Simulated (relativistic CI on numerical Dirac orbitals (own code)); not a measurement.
**Bh69+: q coefficients and field-shift factors**

Computed by Dirac-Coulomb-Breit CI, separate exchange-only KLI orbitals for each configuration, derivatives by finite differences, unscaled Slater integrals, QED left out (own radial code, finite nucleus).

CI space (outside the closed core [Ar] 3d10): 4s²4p⁶4d², 4s²4p⁶4d4f, 4s²4p⁵4d³, 4s4p⁶4d²4f, 4s²4p⁶4f5s, 4s²4p⁶4f², 4s4p⁶4f³, 4p⁶4d⁴, 4p⁵4d⁵. Double excitations out of closed p, d and f shells are left out; levels of such configurations are missing from the list, as are those of other unlisted configurations, and high levels can miss mixing partners.

With x = (α/α₀)² − 1 an excitation energy changes as ω = ω₀ + qx; K = 2q/ω₀ is the relative enhancement. Terms are leading LS components, so labels can repeat. The field-shift factor is F = δν/δ⟨r²⟩ for the transition from the lowest level.

Lowest level 4s²4p⁶4d² ³F2.

| Level | ω₀ (cm⁻¹) | q (cm⁻¹) | K | F (GHz/fm²) |
| --- | --- | --- | --- | --- |
| 4s²4p⁶4d² ³P0 | 124578 | 10600 | 0.17 | 4.35 |
| 4s²4p⁶4d² ³F3 | 1018546 | 1.089e+06 | 2.14 | 216 |
| 4s²4p⁶4d² ³P2 | 1072690 | 1.089e+06 | 2.03 | 219 |
| 4s²4p⁶4d² ³P1 | 1095632 | 1.094e+06 | 2 | 221 |
| 4s²4p⁶4d² ¹G4 | 1097653 | 1.089e+06 | 1.98 | 220 |
| 4s²4p⁶4d² ³F4 | 2080778 | 2.178e+06 | 2.09 | 434 |
| 4s²4p⁶4d² ¹D2 | 2125187 | 2.182e+06 | 2.05 | 437 |
| 4s²4p⁶4d² ¹S0 | 2244312 | 2.183e+06 | 1.95 | 438 |
| 4s²4p⁵4d³ ³D°2 | 2322921 | 229900 | 0.198 | 242 |
| 4s²4p⁵4d³ ³P°1 | 2366214 | 245100 | 0.207 | 252 |
| 4s²4p⁵4d³ ³P°0 | 2372427 | 229100 | 0.193 | 254 |
| 4s²4p⁵4d³ ³F°3 | 2388446 | 227500 | 0.19 | 240 |
| 4s²4p⁵4d³ ⁵F°3 | 3277165 | 1.311e+06 | 0.8 | 453 |
| 4s²4p⁵4d³ ⁵S°2 | 3314153 | 1.313e+06 | 0.793 | 454 |
| 4s²4p⁵4d³ ⁵G°4 | 3316535 | 1.312e+06 | 0.791 | 451 |
| 4s²4p⁵4d³ ⁵D°2 | 3351522 | 1.323e+06 | 0.789 | 466 |
| 4s²4p⁵4d³ ⁵D°1 | 3353499 | 1.314e+06 | 0.784 | 463 |
| 4s²4p⁵4d³ ³G°5 | 3367180 | 1.31e+06 | 0.778 | 450 |
| 4s²4p⁵4d³ ⁵D°0 | 3369341 | 1.315e+06 | 0.781 | 463 |
| 4s²4p⁵4d³ ³H°6 | 3371289 | 1.302e+06 | 0.772 | 445 |
| 4s²4p⁵4d³ ³F°4 | 3372141 | 1.308e+06 | 0.776 | 465 |
| 4s²4p⁵4d³ ³G°3 | 3373196 | 1.314e+06 | 0.779 | 463 |
| 4s²4p⁵4d³ ³G°4 | 3418173 | 1.31e+06 | 0.766 | 460 |

At this charge energies of transitions that change n are usually good to better than 1 %, and those within a shell (Δn = 0) to a few per cent.
